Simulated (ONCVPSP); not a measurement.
# Cm: what ONCVPSP 4.0.1 does with a changed input

Command:

```bash
oncvpsp.x < Cm.dat > Cm.out
```

Input:

```
# ATOM AND REFERENCE CONFIGURATION
# atsym  z   nc   nv     iexc    psfile
  Cm 96.00   13    5  -116133      upf
#
#   n    l    f
    1    0    2.00
    2    0    2.00
    2    1    6.00
    3    0    2.00
    3    1    6.00
    3    2   10.00
    4    0    2.00
    4    1    6.00
    4    2   10.00
    4    3   14.00
    5    0    2.00
    5    1    6.00
    5    2   10.00
    5    3    7.00
    6    0    2.00
    6    1    6.00
    6    2    1.00
    7    0    1.75
#
# PSEUDOPOTENTIAL AND OPTIMIZATION
# lmax
    3
#
#   l,   rc,      ep,       ncon, nbas, qcut
    0    2.20    0.00    2    8    5.70
    1    2.80    0.00    4    7    4.20
    2    3.25    0.00    5   10    4.10
    3    1.00    0.00    4    7   10.80
#
# LOCAL POTENTIAL
# lloc, lpopt,  rc(5),   dvloc0
    4    3    0.95    2.00
#
# VANDERBILT-KLEINMAN-BYLANDER PROJECTORs
# l, nproj, debl
    0    2    2.40
    1    2    2.60
    2    1    1.80
    3    1    3.20
#
# MODEL CORE CHARGE
# icmod, fcfact, rcfact
    0    0.00    0.00
#
# LOG DERIVATIVE ANALYSIS
# epsh1, epsh2, depsh
   -4.00    5.00    0.02
#
# OUTPUT GRID
# rlmax, drl
    6.00    0.01
#
# TEST CONFIGURATIONS
# ncnf
    4
# nvcnf
#   n    l    f
    5
    5    3    7.00
    6    0    2.00
    6    1    6.00
    6    2    1.00
    7    0    2.00
#
    5
    5    3    7.00
    6    0    2.00
    6    1    6.00
    6    2    1.00
    7    0    1.00
#
    5
    5    3    7.00
    6    0    2.00
    6    1    6.00
    6    2    1.00
    7    0    0.00
#
    6
    5    3    7.00
    6    0    2.00
    6    1    6.00
    6    2    1.00
    7    0    0.00
    7    1    1.00
#
```

This is an input that runs to its end, with one change: ncon of l = 0 set to 2. The unchanged file is no sound one. Note: ghosts flagged at negative energy: s at -213.1 eV, d at -15.5 eV; no localised positive-energy state flagged. A true bound ghost makes a file unfit for plane-wave use.

**Question.** How does the run end?

**Answer.** The program refuses the input: "test_data: must have 3 <= ncon <= 5, l= 0".

```
ONCVPSP  (Optimized Norm-Conservinng Vanderbilt PSeudopotential)
scalar-relativistic version 4.0.1

test_data: must have 3 <= ncon <= 5, l=   0
test_data: must have ncon+3 <= nbas <= ncon+5, l=   0
 for nproj=2
ERROR: test_data found   2 ERROR; stopping
```
